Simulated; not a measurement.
Reactions of C$_{5}$HAlCl$_{2}$F$_{6}$O$_{2}$, SMILES `FC(F)(F)C1=CC(C(F)(F)F)=[O+][Al-]([Cl])([Cl])[O]1`.

Computed with an electronic-structure code on PBE0-D4/def2-TZVP structures; ΔE is electronic, products minus reactants. CCSD(T)/CBS is the MP2 limit (def2-TZVPP, def2-QZVPP) plus CCSD(T) − MP2 in def2-TZVPP, frozen cores. This one scheme is used for every species, atoms too. Open shells (•) are unrestricted, without spin–orbit coupling. Spin–orbit coupling would lower the free atoms: a little for Al, C, Cl, F, O. For Ga outer-core shells are correlated without core-valence functions, so the limit isn't a true one: a few kJ/mol of doubt a bond, and 10 to 20 or more in all where bonds break to atoms. Scalar relativity is left out up to krypton. One conformer a species, not always the lowest.

Problem. Order these by ΔE at CCSD(T)/CBS, lowest first. (Best estimate.)
A. `FC(F)(F)C1=CC(C(F)(F)F)=[O+][Al-]([Cl])([Cl])[O]1` → Al• + 5 C• + 2 Cl• + 6 F• + H• + 2 O•
B. `FC(F)(F)C1=CC(C(F)(F)F)=[O+][Al-]([Cl])([Cl])[O]1` + `CB(O)F` → `C[B-]1(F)OC(C(F)(F)F)=CC(C(F)(F)F)=[O+]1` + `[OH][Al]([Cl])[Cl]`
C. `FC(F)(F)C1=CC(C(F)(F)F)=[O+][Al-]([Cl])([Cl])[O]1` + H–F → `FC(F)(F)C1=CC(C(F)(F)F)=[O+][Al-]([F])([Cl])[O]1` + HCl
D. `FC(F)(F)C1=CC(C(F)(F)F)=[O+][Al-]([Cl])([Cl])[O]1` + `[OH][Ga]([F])[Cl]` → `FC(F)(F)C1=CC(C(F)(F)F)=[O+][Ga-]([F])([Cl])[O]1` + `[OH][Al]([Cl])[Cl]`
E. `FC(F)(F)C1=CC(C(F)(F)F)=[O+][Al-]([Cl])([Cl])[O]1` + `OB(O)Cl` → aluminium trichloride + `O[B-]1(O)OC(C(F)(F)F)=CC(C(F)(F)F)=[O+]1`
F. `FC(F)(F)C1=CC(C(F)(F)F)=[O+][Al-]([Cl])([Cl])[O]1` + H₂O → `[OH][Al-]1([Cl])[O]C(C(F)(F)F)=CC(C(F)(F)F)=[O+]1` + HCl

Solution. C (-0.17 eV), D (+0.21 eV), F (+0.35 eV), E (+1.06 eV), B (+1.32 eV), A (+79.56 eV).

Largest T1 diagnostic: 0.018, for Al•.

Wall-clock times of runs on species here (2 to 20 atoms): CCSD(T)/def2-QZVPP single point (4 runs), 0.75 to 31 s each on 2 to 4 threads; CCSD(T)/def2-TZVPP single point (14 runs), 0.25 s to 2.3 min each on 2 to 11 threads, plus one NVIDIA H100 GPU for 6 of the runs. They ran on various AMD EPYC and Arm Neoverse processors (where recorded). Some hosts were shared, so the times are rough. The program was a development build.
